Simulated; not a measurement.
Reactions of BClGaH3 (`Cl[BH][GaH2]`).

Calculated with an electronic-structure code (gas phase, PBE0-D4/def2-TZVP geometries, no zero-point term in ΔE). CBS: MP2 limit from def2 TZ/QZ plus the TZ coupled-cluster correction, frozen cores. This one scheme is used for every species, atoms too. DFT in def2-TZVPP. Open shells (•) are unrestricted, without spin–orbit coupling. Spin–orbit coupling would lower the free atoms: a little for B, Cl; clearly for Ga. def2 core potentials past Kr. Bonds to Ga, Te are less sure, by a few kJ/mol each and by 10 to 20 or more in all where they break to atoms, as the def2 sets lack core-valence functions. Scalar relativity is left out up to krypton. One conformer a species, not always the lowest.

| reaction | CCSD/CBS(def2) (kJ/mol) | LDA (SPW92) (kJ/mol) | CCSD(T)/CBS(def2) (kJ/mol) |
| --- | --- | --- | --- |
| `Cl[BH][GaH2]` → B• + Cl• + Ga• + 3 H• | 1574 | 1807 | 1595 |
| `Cl[BH][GaH2]` + H₂O → `O[BH][GaH2]` + HCl | -35 | -45 | -34 |
| `Cl[BH][GaH2]` + `[SiH3]S` → `S[SiH2][GaH2]` + `BCl` | -29 | -32 | -30 |
| `Cl[BH][GaH2]` + SiH₄ → `[SiH3][BH][GaH2]` + HCl | 100 | 96 | 101 |
| `Cl[BH][GaH2]` + `O=CO` → `O=[C](O)[GaH2]` + `BCl` | -5 | -1 | -6 |
| `Cl[BH][GaH2]` + H₂O → `[OH][GaH2]` + `BCl` | -82 | -76 | -81 |
| `Cl[BH][GaH2]` + CH₄ → `C[BH][GaH2]` + HCl | 96 | 92 | 98 |
| `Cl[BH][GaH2]` + acetic acid → `CC(=O)OBCl` + `[GaH3]` | -115 | -115 | -114 |
| `Cl[BH][GaH2]` + `PP` → `P[PH][GaH2]` + `BCl` | -64 | -73 | -69 |
| `Cl[BH][GaH2]` + H₂Te → `ClB[TeH]` + `[GaH3]` | -72 | -79 | -75 |

Largest T1 diagnostic: 0.017, for `O=[C](O)[GaH2]`.

Wall-clock times of runs on species here (2 to 10 atoms): PBE0-D4/def2-TZVPP single point (21 runs), 0.2 to 7.5 s each; PBE0-D4/def2-TZVP vibrational analysis (21 runs), 0.8 s to 2.7 min each. They ran on 2 to 4 threads of various AMD EPYC, Arm Neoverse and Intel Xeon processors (where recorded). Some hosts were shared, so the times are rough. The program was a development build.
